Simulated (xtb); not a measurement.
Species: (CH2=CHSiO1.5)8 cube (charge 0, multiplicity 1).

Computed with GFN2-xTB run with xtb 6.7.1.

```
xtb start.xyz --ohess tight --gfn 2 --chrg 0 --uhf 0 --iterations 400

# start.xyz
60

Si     2.400400     0.017600     1.550000
Si     0.208400     2.209600     1.550000
Si    -1.983700     0.017600     1.550000
Si     0.208400    -2.174500     1.550000
Si     2.400400     0.017600    -1.550000
Si     0.208400     2.209600    -1.550000
Si    -1.983700     0.017600    -1.550000
Si     0.208400    -2.174500    -1.550000
O      1.529400     1.338600     1.868200
O      1.529400    -1.303500     1.868200
O      2.850400     0.017600     0.000000
O     -1.112700     1.338600     1.868200
O      0.208400     2.659600     0.000000
O     -1.112700    -1.303500     1.868200
O     -2.433700     0.017600     0.000000
O      0.208400    -2.624500     0.000000
O      1.529400     1.338600    -1.868200
O      1.529400    -1.303500    -1.868200
O     -1.112700     1.338600    -1.868200
O     -1.112700    -1.303500    -1.868200
C      3.927200     0.017600     2.629600
C      3.959800    -0.072800     3.965800
H      4.855400     0.100900     2.074400
H      3.058700    -0.158000     4.567900
H      4.907800    -0.063200     4.496900
C      0.208400     3.736400     2.629600
C     -0.863800     4.335900     3.164100
H      1.197600     4.141600     2.814100
H     -1.875600     3.969800     3.009700
H     -0.750100     5.223700     3.780200
C     -3.510500     0.017600     2.629600
C     -4.781100    -0.072800     2.215000
H     -3.296400     0.100900     3.689800
H     -5.048400    -0.158000     1.164700
H     -5.597900    -0.063200     2.931700
C      0.208400    -3.701300     2.629600
C     -0.863800    -4.405100     3.016600
H      1.197600    -4.010200     2.950200
H     -1.875600    -4.137400     2.723000
H     -0.750100    -5.281900     3.648400
C      3.927200     0.017600    -2.629600
C      5.197800    -0.072800    -2.215000
H      3.713100     0.100900    -3.689800
H      5.465100    -0.158000    -1.164700
H      6.014600    -0.063200    -2.931700
C      0.208400     3.736400    -2.629600
C     -0.863800     4.440200    -3.016600
H      1.197600     4.045300    -2.950200
H     -1.875600     4.172500    -2.723000
H     -0.750100     5.317000    -3.648400
C     -3.510500     0.017600    -2.629600
C     -3.543100    -0.072800    -3.965800
H     -4.438700     0.100900    -2.074400
H     -2.642000    -0.158000    -4.567900
H     -4.491100    -0.063200    -4.496900
C      0.208400    -3.701300    -2.629600
C     -0.863800    -4.300800    -3.164100
H      1.197600    -4.106500    -2.814100
H     -1.875600    -3.934700    -3.009700
H     -0.750100    -5.188600    -3.780200
```

Output:

```
[...]
eigval :     1011.92  1012.58  1013.39  1032.02  1032.53  1032.73
eigval :     1033.11  1033.40  1033.85  1034.42  1037.02  1073.22
eigval :     1098.37  1099.31  1100.98  1115.42  1117.00  1118.88
eigval :     1273.70  1274.26  1274.54  1274.72  1275.45  1275.55
eigval :     1276.18  1276.34  1405.55  1407.75  1407.91  1408.22
eigval :     1408.41  1408.49  1408.65  1411.20  1675.37  1675.53
eigval :     1675.83  1676.00  1676.10  1676.36  1676.70  1677.83
eigval :     3043.00  3044.84  3044.90  3045.41  3046.94  3047.19
eigval :     3047.63  3048.21  3076.09  3076.52  3076.76  3076.81
eigval :     3076.83  3076.96  3077.14  3077.83  3118.25  3119.02
eigval :     3119.77  3120.00  3120.54  3120.73  3121.12  3121.62
 reduced masses (amu)
   1: 15.92   2: 17.04   3: 17.52   4: 16.81   5: 16.37   6: 15.92   7:  9.40   8:  9.48
   9:  9.52  10:  9.39  11:  9.59  12:  9.72  13:  9.69  14: 10.37  15: 11.58  16: 11.58
  17: 11.46  18: 11.52  19: 14.91  20: 11.69  21: 11.69  22: 11.95  23: 10.84  24: 11.02
  25: 11.27  26: 11.43  27: 13.27  28: 12.80  29: 16.87  30: 16.04  31: 17.45  32: 14.38
  33: 14.75  34: 12.58  35: 12.84  36: 11.54  37: 12.39  38: 13.50  39: 13.09  40: 17.41
  41: 17.76  42: 18.18  43: 16.86  44: 16.86  45: 16.83  46: 14.76  47: 14.62  48: 14.62
  49: 13.85  50: 15.97  51: 14.90  52: 16.06  53: 17.64  54: 17.43  55: 17.59  56: 14.22
  57: 15.24  58: 15.97  59: 15.85  60: 16.01  61: 14.95  62: 14.74  63: 15.02  64: 15.11
  65: 16.46  66: 16.33  67: 16.31  68: 15.93  69: 15.84  70: 10.56  71: 10.07  72:  9.24
  73:  7.79  74:  7.33  75:  7.35  76:  7.73  77:  7.26  78: 16.24  79: 15.85  80: 15.09
  81: 18.98  82: 19.53  83: 19.74  84: 17.59  85: 24.42  86: 24.75  87: 22.91  88: 23.34
  89: 23.03  90: 19.09  91: 19.13  92: 19.84  93: 18.25  94: 19.18  95: 19.41  96: 18.63
  97:  3.82  98:  3.83  99:  3.83 100:  3.83 101:  3.83 102:  3.84 103:  3.83 104:  3.83
 105: 18.86 106: 18.84 107: 18.85 108: 18.87 109: 18.83 110:  3.32 111:  3.34 112:  3.34
 113:  3.37 114:  3.33 115:  3.35 116:  3.39 117:  3.42 118:  1.81 119:  1.82 120:  1.82
 121:  1.81 122:  1.81 123:  1.80 124:  1.80 125:  1.80 126: 16.98 127: 18.22 128: 18.24
 129: 18.25 130: 19.00 131: 19.00 132: 18.98 133:  3.99 134:  4.03 135:  4.03 136:  4.03
 137:  4.05 138:  4.05 139:  4.02 140:  4.04 141:  2.16 142:  2.14 143:  2.14 144:  2.14
 145:  2.14 146:  2.14 147:  2.15 148:  2.14 149: 11.30 150: 11.31 151: 11.31 152: 11.31
 153: 11.30 154: 11.30 155: 11.31 156: 11.31 157:  1.82 158:  1.82 159:  1.82 160:  1.81
 161:  1.82 162:  1.81 163:  1.81 164:  1.81 165:  1.64 166:  1.65 167:  1.64 168:  1.65
 169:  1.65 170:  1.64 171:  1.64 172:  1.64 173:  1.99 174:  1.97 175:  1.98 176:  1.98
 177:  1.98 178:  1.98 179:  1.98 180:  1.97
 IR intensities (km·mol⁻¹)
   1:  0.00   2:  0.01   3:  0.00   4:  0.00   5:  0.00   6:  0.00   7:  0.01   8:  0.05
   9:  0.03  10:  0.02  11:  0.03  12:  0.01  13:  0.04  14:  0.00  15:  0.01  16:  0.02
  17:  0.00  18:  0.02  19:  0.01  20:  0.01  21:  0.03  22:  0.01  23:  0.01  24:  0.00
  25:  0.01  26:  0.03  27:  0.01  28:  0.04  29:  0.01  30:  0.01  31:  0.02  32:  0.02
  33:  0.01  34:  0.01  35:  0.03  36:  0.02  37:  0.02  38:  0.02  39:  0.02  40:  0.17
  41:  0.23  42:  0.91  43:  1.01  44:  0.17  45:  0.85  46:  5.26  47: 34.91  48: 40.93
  49: 13.47  50: 67.02  51: 25.60  52:148.25  53: 17.07  54:119.03  55: 53.35  56: 60.75
  57: 22.09  58: 49.99  59: 33.59  60:  8.76  61: 42.56  62: 26.66  63:  5.42  64: 66.06
  65: 65.53  66: 84.86  67: 77.79  68:  6.80  69:  0.59  70:  4.66  71:  2.96  72: 10.36
  73:  3.58  74:  5.62  75:  2.91  76:  8.87  77:  0.12  78:315.38  79:364.42  80:405.69
  81:  1.37  82: 18.13  83:  5.44  84:  5.62  85:  0.81  86:  6.55  87: 11.07  88: 16.23
  89: 18.40  90: 12.17  91:  5.46  92: 34.15  93:107.57  94: 83.01  95: 92.37  96:  0.98
  97:  3.12  98: 12.00  99:  2.87 100: 12.51 101:  7.96 102:  4.22 103: 18.44 104:  4.06
 105:  0.62 106:  2.98 107:  3.00 108:  0.92 109:  2.12 110:  0.42 111:  0.61 112:  4.85
 113:  1.61 114: 12.42 115: 10.11 116:  5.95 117:  4.95 118:  8.89 119: 21.65 120: 30.24
 121:  8.59 122:  5.74 123:  6.58 124:  5.89 125:  0.74 126:  6.83 127: 50.73 128:125.10
 129: 56.32 130:****** 131:****** 132:****** 133:  0.17 134:  4.32 135:  0.97 136: 13.23
 137:  9.79 138: 22.95 139: 15.20 140: 23.51 141:  1.67 142:  3.02 143:  4.95 144:  3.31
 145:  2.42 146:  2.31 147:  0.75 148:  3.39 149: 28.09 150:  4.68 151: 23.92 152: 33.48
 153: 37.41 154:  7.28 155: 38.55 156:  6.60 157: 27.75 158: 23.08 159: 23.46 160: 23.14
 161: 18.03 162: 27.63 163: 34.82 164: 29.79 165: 44.32 166: 49.02 167: 32.76 168:  5.75
 169: 29.35 170: 70.74 171: 65.93 172:  2.47 173:  2.06 174: 58.49 175: 23.03 176: 32.16
 177: 29.94 178: 26.33 179: 42.58 180: 27.41
 Raman intensities (Ä⁴*amu⁻¹)
   1:  0.00   2:  0.00   3:  0.00   4:  0.00   5:  0.00   6:  0.00   7:  0.00   8:  0.00
   9:  0.00  10:  0.00  11:  0.00  12:  0.00  13:  0.00  14:  0.00  15:  0.00  16:  0.00
  17:  0.00  18:  0.00  19:  0.00  20:  0.00  21:  0.00  22:  0.00  23:  0.00  24:  0.00
  25:  0.00  26:  0.00  27:  0.00  28:  0.00  29:  0.00  30:  0.00  31:  0.00  32:  0.00
  33:  0.00  34:  0.00  35:  0.00  36:  0.00  37:  0.00  38:  0.00  39:  0.00  40:  0.00
  41:  0.00  42:  0.00  43:  0.00  44:  0.00  45:  0.00  46:  0.00  47:  0.00  48:  0.00
  49:  0.00  50:  0.00  51:  0.00  52:  0.00  53:  0.00  54:  0.00  55:  0.00  56:  0.00
  57:  0.00  58:  0.00  59:  0.00  60:  0.00  61:  0.00  62:  0.00  63:  0.00  64:  0.00
  65:  0.00  66:  0.00  67:  0.00  68:  0.00  69:  0.00  70:  0.00  71:  0.00  72:  0.00
  73:  0.00  74:  0.00  75:  0.00  76:  0.00  77:  0.00  78:  0.00  79:  0.00  80:  0.00
  81:  0.00  82:  0.00  83:  0.00  84:  0.00  85:  0.00  86:  0.00  87:  0.00  88:  0.00
  89:  0.00  90:  0.00  91:  0.00  92:  0.00  93:  0.00  94:  0.00  95:  0.00  96:  0.00
  97:  0.00  98:  0.00  99:  0.00 100:  0.00 101:  0.00 102:  0.00 103:  0.00 104:  0.00
 105:  0.00 106:  0.00 107:  0.00 108:  0.00 109:  0.00 110:  0.00 111:  0.00 112:  0.00
 113:  0.00 114:  0.00 115:  0.00 116:  0.00 117:  0.00 118:  0.00 119:  0.00 120:  0.00
 121:  0.00 122:  0.00 123:  0.00 124:  0.00 125:  0.00 126:  0.00 127:  0.00 128:  0.00
 129:  0.00 130:  0.00 131:  0.00 132:  0.00 133:  0.00 134:  0.00 135:  0.00 136:  0.00
 137:  0.00 138:  0.00 139:  0.00 140:  0.00 141:  0.00 142:  0.00 143:  0.00 144:  0.00
 145:  0.00 146:  0.00 147:  0.00 148:  0.00 149:  0.00 150:  0.00 151:  0.00 152:  0.00
 153:  0.00 154:  0.00 155:  0.00 156:  0.00 157:  0.00 158:  0.00 159:  0.00 160:  0.00
Molecule has no symmetry elements
It seems to be the C1 point group
 161:  0.00 162:  0.00 163:  0.00 164:  0.00 165:  0.00 166:  0.00 167:  0.00 168:  0.00
 169:  0.00 170:  0.00 171:  0.00 172:  0.00 173:  0.00 174:  0.00 175:  0.00 176:  0.00
 177:  0.00 178:  0.00 179:  0.00 180:  0.00
 output can be read by thermo (or use thermo option).
 writing <g98.out> molden fake output.
 recommended (thermochemical) frequency scaling factor: 1.0
           -------------------------------------------------
          |             Thermodynamic Functions             |
           -------------------------------------------------

c1  symmetry found (for desy threshold:  0.10E+00) used in thermo

          ...................................................
          :                      SETUP                      :
          :.................................................:
          :  # frequencies                         174      :
          :  # imaginary freq.                       0      :
          :  linear?                             false      :
          :  only rotor calc.                    false      :
          :  symmetry                               c1      :
          :  rotational number                       1      :
          :  scaling factor                  1.0000000      :
          :  rotor cutoff                   50.0000000 cm⁻¹ :
          :  imag. cutoff                  -20.0000000 cm⁻¹ :
          :.................................................:

    mode    ω/cm⁻¹     T·S(HO)/kcal·mol⁻¹    T·S(FR)/kcal·mol⁻¹   T·S(vib)
   ------------------------------------------------------------------------
       1     22.90    -1.89789 (  4.21%)    -1.28787 ( 95.79%)    -1.31357
       2     27.61    -1.78720 (  8.50%)    -1.23247 ( 91.50%)    -1.27964
       3     28.96    -1.75887 ( 10.12%)    -1.21828 ( 89.88%)    -1.27298
       4     31.45    -1.71004 ( 13.54%)    -1.19383 ( 86.46%)    -1.26373
       5     31.67    -1.70598 ( 13.87%)    -1.19179 ( 86.13%)    -1.26309
       6     33.38    -1.67495 ( 16.57%)    -1.17625 ( 83.43%)    -1.25887
       7     34.77    -1.65078 ( 18.95%)    -1.16414 ( 81.05%)    -1.25637
       8     42.77    -1.52846 ( 34.87%)    -1.10280 ( 65.13%)    -1.25123
       9     49.76    -1.43915 ( 49.52%)    -1.05797 ( 50.48%)    -1.24672
      10     52.27    -1.41007 ( 54.44%)    -1.04335 ( 45.56%)    -1.24299
      11     53.24    -1.39933 ( 56.24%)    -1.03795 ( 43.76%)    -1.24119
      12     56.56    -1.36361 ( 62.09%)    -1.01999 ( 37.91%)    -1.23335
      13     59.39    -1.33491 ( 66.56%)    -1.00555 ( 33.44%)    -1.22478
      14     61.40    -1.31538 ( 69.45%)    -0.99571 ( 30.55%)    -1.21772
      15     68.08    -1.25462 ( 77.47%)    -0.96508 ( 22.53%)    -1.18938
      16     72.46    -1.21809 ( 81.52%)    -0.94664 ( 18.48%)    -1.16791
      17     74.03    -1.20546 ( 82.78%)    -0.94026 ( 17.22%)    -1.15979
      18     78.95    -1.16783 ( 86.14%)    -0.92123 ( 13.86%)    -1.13365
      19     94.91    -1.06029 ( 92.85%)    -0.86668 (  7.15%)    -1.04645
      20     96.99    -1.04766 ( 93.40%)    -0.86025 (  6.60%)    -1.03530
      21    101.37    -1.02203 ( 94.41%)    -0.84719 (  5.59%)    -1.01225
      22    103.41    -1.01042 ( 94.82%)    -0.84127 (  5.18%)    -1.00166
      23    108.15    -0.98445 ( 95.63%)    -0.82799 (  4.37%)    -0.97761
      24    109.40    -0.97781 ( 95.82%)    -0.82460 (  4.18%)    -0.97141
      25    115.30    -0.94740 ( 96.58%)    -0.80902 (  3.42%)    -0.94268
      26    116.16    -0.94312 ( 96.68%)    -0.80682 (  3.32%)    -0.93860
      27    120.38    -0.92255 ( 97.11%)    -0.79625 (  2.89%)    -0.91890
      28    125.24    -0.89977 ( 97.52%)    -0.78453 (  2.48%)    -0.89691
      29    127.31    -0.89038 ( 97.68%)    -0.77969 (  2.32%)    -0.88781
      30    133.90    -0.86143 ( 98.09%)    -0.76472 (  1.91%)    -0.85958
      31    135.90    -0.85294 ( 98.20%)    -0.76033 (  1.80%)    -0.85127
      32    139.48    -0.83809 ( 98.38%)    -0.75263 (  1.62%)    -0.83671
      33    140.62    -0.83343 ( 98.43%)    -0.75021 (  1.57%)    -0.83212
      34    174.78    -0.71064 ( 99.33%)    -0.68580 (  0.67%)    -0.71047
      35    176.27    -0.70588 ( 99.36%)    -0.68328 (  0.64%)    -0.70573
      36    179.14    -0.69689 ( 99.40%)    -0.67850 (  0.60%)    -0.69678
      37    232.52    -0.55438 ( 99.79%)    -0.60123 (  0.21%)    -0.55448
      38    232.95    -0.55338 ( 99.79%)    -0.60068 (  0.21%)    -0.55348
      39    234.17    -0.55061 ( 99.79%)    -0.59914 (  0.21%)    -0.55071
      40    247.18    -0.52194 ( 99.83%)    -0.58313 (  0.17%)    -0.52205
      41    247.73    -0.52077 ( 99.83%)    -0.58246 (  0.17%)    -0.52087
      42    255.79    -0.50397 ( 99.85%)    -0.57298 (  0.15%)    -0.50407
      43    261.10    -0.49327 ( 99.87%)    -0.56690 (  0.13%)    -0.49336
      44    268.50    -0.47878 ( 99.88%)    -0.55861 (  0.12%)    -0.47887
      45    270.52    -0.47492 ( 99.88%)    -0.55640 (  0.12%)    -0.47502
      46    274.33    -0.46774 ( 99.89%)    -0.55226 (  0.11%)    -0.46783
      47    281.75    -0.45409 ( 99.90%)    -0.54435 (  0.10%)    -0.45418
      48    283.01    -0.45182 ( 99.90%)    -0.54302 (  0.10%)    -0.45190
      49    287.36    -0.44409 ( 99.91%)    -0.53851 (  0.09%)    -0.44417
   ------------------------------------------------------------------------

   temp. (K)  partition function   enthalpy   heat capacity  entropy
                                   cal/mol     cal/K/mol   cal/K/mol   J/K/mol
 298.15  VIB  0.583E+23            27506.569    145.679    180.711
         ROT  0.329E+08              888.752      2.981     37.381
         INT  0.192E+31            28395.322    148.660    218.092
         TR   0.154E+29             1481.254      4.968     45.198
         TOT                       29876.5756   153.6285   263.2906  1101.6077

       T/K    H(0)-H(T)+PV         H(T)/Eh          T*S/Eh         G(T)/Eh
   ------------------------------------------------------------------------
    298.15    0.476114E-01    0.444482E+00    0.125098E+00    0.319384E+00
   ------------------------------------------------------------------------

         :::::::::::::::::::::::::::::::::::::::::::::::::::::
         ::                  THERMODYNAMIC                  ::
         :::::::::::::::::::::::::::::::::::::::::::::::::::::
         :: total free energy        -109.833593264809 Eh   ::
         ::.................................................::
         :: total energy             -110.152976967561 Eh   ::
         :: zero point energy           0.396870193460 Eh   ::
         :: G(RRHO) w/o ZPVE           -0.077486490709 Eh   ::
         :: G(RRHO) contrib.            0.319383702751 Eh   ::
         :::::::::::::::::::::::::::::::::::::::::::::::::::::

optimized geometry written to: xtbopt.xyz

           -------------------------------------------------
          | TOTAL ENERGY             -110.152976967561 Eh   |
          | TOTAL ENTHALPY           -109.708495420352 Eh   |
          | TOTAL FREE ENERGY        -109.833593264809 Eh   |
          | GRADIENT NORM               0.000379417771 Eh/α |
          | HOMO-LUMO GAP               4.517979540637 eV   |
           -------------------------------------------------

------------------------------------------------------------------------
```

Cost: about 110 core-seconds (a rough figure).
